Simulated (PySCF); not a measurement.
CdF₂, singlet, at a GFN2-xTB geometry (such geometries of metal compounds can be far from the true shape) (core potentials on Cd); HF/def2-SVPD, IEF-PCM(2-propanol) in PySCF.

Input for PySCF:
```python
from pyscf import gto, scf, solvent

mol = gto.M(
    atom='''
Cd    0.307784   -0.021397   -0.079570
F    -1.004021    1.167978   -0.795431
F    -0.637491   -1.053861    1.219804
''',
    basis='def2-svpd',
    ecp={'Cd': 'def2-svpd'},
    charge=0,
    spin=0,
    verbose=4,
)

mf = scf.RHF(mol)
mf = mf.PCM()
mf.with_solvent.method = 'IEF-PCM'
mf.with_solvent.eps = 19.264
mf.with_solvent.lebedev_order = 11
mf.kernel()
```

It wrote (shortened):

```
PySCF version 2.14.0

[INPUT] verbose = 4
[INPUT] num. atoms = 3
[INPUT] num. electrons = 38
[INPUT] charge = 0
[INPUT] spin (= nelec alpha-beta = 2S) = 0
[INPUT] symmetry False subgroup None
[INPUT] Mole.unit = angstrom
[INPUT] Symbol           X                Y                Z      unit          X                Y                Z       unit  Magmom
[INPUT]  1 Cd     0.307784000000  -0.021397000000  -0.079570000000 AA    0.581627465523  -0.040434469887  -0.150365507732 Bohr   0.0
[INPUT]  2 F     -1.004021000000   1.167978000000  -0.795431000000 AA   -1.897324713312   2.207158539517  -1.503146740989 Bohr   0.0
[INPUT]  3 F     -0.637491000000  -1.053861000000   1.219804000000 AA   -1.204683396875  -1.991508663360   2.305095485649 Bohr   0.0

nuclear repulsion = 113.927009805582
number of shells = 30
number of NR pGTOs = 126
number of NR cGTOs = 80
basis = def2-svpd
ecp = {'Cd': 'def2-svpd'}

******** <class 'pyscf.solvent._attach_solvent.PCMRHF'> ********
method = PCMRHF
initial guess = minao
damping factor = 0
level_shift factor = 0
DIIS = <class 'pyscf.scf.diis.CDIIS'>
diis_start_cycle = 1
diis_space = 8
diis_damp = 0
SCF conv_tol = 1e-09
SCF conv_tol_grad = None
SCF max_cycles = 50
direct_scf = True
direct_scf_tol = 1e-13
******** <class 'pyscf.solvent.pcm.PCM'> (In testing) ********

WARN: PCM is an experimental feature. It is still in testing.
Features and APIs may be changed in the future.

lebedev_order = 11 (50 grids per sphere)
eps = 19.264
frozen = False
Set gradient conv threshold to 3.16228e-05
Initial guess from minao.
PCM E_diel = -0.299634254497917
Solvent Energy = -0.299634254497917
init E= -350.920963530764
  HOMO = -0.733981307681007  LUMO = -0.356941840356193  gap/eV = 10.25977
PCM E_diel = -0.0730159248913093
Solvent Energy = -0.0730159248913093
cycle= 1 E= -365.284033910877  delta_E= -14.4  |g|= 1.38  |ddm|= 3.39
  HOMO = -0.325984043229198  LUMO = 0.0497142530988874  gap/eV = 10.22327
PCM E_diel = -0.0715115517698233
Solvent Energy = -0.0715115517698233
cycle= 2 E= -365.553672137757  delta_E= -0.27  |g|= 0.618  |ddm|= 1.97
  HOMO = -0.507537343878759  LUMO = 0.0265829133231179  gap/eV = 14.53415
PCM E_diel = -0.07889534983999
Solvent Energy = -0.07889534983999
cycle= 3 E= -365.612431495113  delta_E= -0.0588  |g|= 0.0729  |ddm|= 0.572
  HOMO = -0.498527151026291  LUMO = 0.0279423017554699  gap/eV = 14.32596
PCM E_diel = -0.0798547619086461
Solvent Energy = -0.0798547619086461
cycle= 4 E= -365.613786096033  delta_E= -0.00135  |g|= 0.0293  |ddm|= 0.0721
  HOMO = -0.504454055924192  LUMO = 0.0281739679762509  gap/eV = 14.49355
PCM E_diel = -0.080940361202803
Solvent Energy = -0.080940361202803
cycle= 5 E= -365.614060798785  delta_E= -0.000275  |g|= 0.00955  |ddm|= 0.0311
  HOMO = -0.506018393957461  LUMO = 0.0280074178643446  gap/eV = 14.53158
PCM E_diel = -0.0817172608969898
Solvent Energy = -0.0817172608969898
cycle= 6 E= -365.614132088721  delta_E= -7.13e-05  |g|= 0.00182  |ddm|= 0.0228
  HOMO = -0.506131902558877  LUMO = 0.0279501020866206  gap/eV = 14.53311
PCM E_diel = -0.0818045422569263
Solvent Energy = -0.0818045422569263
cycle= 7 E= -365.614134154214  delta_E= -2.07e-06  |g|= 0.000528  |ddm|= 0.00369
  HOMO = -0.506145104719678  LUMO = 0.0279553133032877  gap/eV = 14.53361
PCM E_diel = -0.0818238023460447
Solvent Energy = -0.0818238023460447
cycle= 8 E= -365.614134292972  delta_E= -1.39e-07  |g|= 0.000105  |ddm|= 0.00106
  HOMO = -0.506155046284622  LUMO = 0.0279535200226348  gap/eV = 14.53383
PCM E_diel = -0.0818250915529195
Solvent Energy = -0.0818250915529195
cycle= 9 E= -365.614134300721  delta_E= -7.75e-09  |g|= 2.37e-05  |ddm|= 0.000306
  HOMO = -0.50615387566415  LUMO = 0.0279532715601434  gap/eV = 14.53380
PCM E_diel = -0.0818258993805036
Solvent Energy = -0.0818258993805036
cycle= 10 E= -365.614134301211  delta_E= -4.9e-10  |g|= 7.52e-06  |ddm|= 7.55e-05
  HOMO = -0.506152696812212  LUMO = 0.0279533951212052  gap/eV = 14.53377
PCM E_diel = -0.0818260350870519
Solvent Energy = -0.0818260350870519
Extra cycle  E= -365.614134301236  delta_E= -2.46e-11  |g|= 4.19e-06  |ddm|= 1.2e-05
converged SCF energy = -365.614134301236
```
